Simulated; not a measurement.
Reactions of C$_{3}$H$_{6}$SSi (`S[SiH2]C1=CC1`).

Gas-phase electronic energies from the program, PBE0-D4/def2-TZVP geometries. CBS: MP2 limit from def2 TZ/QZ plus the TZ coupled-cluster correction, frozen cores. This one scheme is used for every species. DFT in def2-TZVPP. B3LYP here is the variant with VWN-RPA as its local correlation; programs differ in this. Elements past krypton have def2 core potentials. For Ge, I outer-core shells are correlated without core-valence functions, which leaves a few kJ/mol of doubt a bond. Scalar relativity is left out up to krypton. Each species was taken in one conformer, which may not be the lowest.

```tsv
reaction	CCSD(T)/CBS(def2) (kcal/mol)
`S[SiH2]C1=CC1` + `OCO` → `OCO[SiH2]S` + `C1=CC1`	-16.4
`S[SiH2]C1=CC1` + HI → `IC1=CC1` + `[SiH3]S`	?
`S[SiH2]C1=CC1` + `N[SiH3]` → `[SiH3]N[SiH2]S` + `C1=CC1`	-9.6
`S[SiH2]C1=CC1` + `[SiH3][GeH3]` → `S[SiH2][SiH2][GeH3]` + `C1=CC1`	4.8
```

(1) Fill in the missing values. (Estimate.)

Largest T1 diagnostic: 0.012, for `S[SiH2][SiH2][GeH3]`.

Answers

(1) The calculation gave: `S[SiH2]C1=CC1` + HI → `IC1=CC1` + `[SiH3]S`: +15.9 kcal/mol.

Wall-clock times of runs on species here (2 to 12 atoms): PBE0-D4/def2-TZVPP single point (11 runs), 0.3 to 4.8 s each; PBE0-D4/def2-TZVP vibrational analysis (6 runs), 3.6 s to 2.1 min each. They ran on 2 to 4 threads of various AMD EPYC and Arm Neoverse processors (where recorded). Some hosts were shared, so the times are rough. The program was a development build.
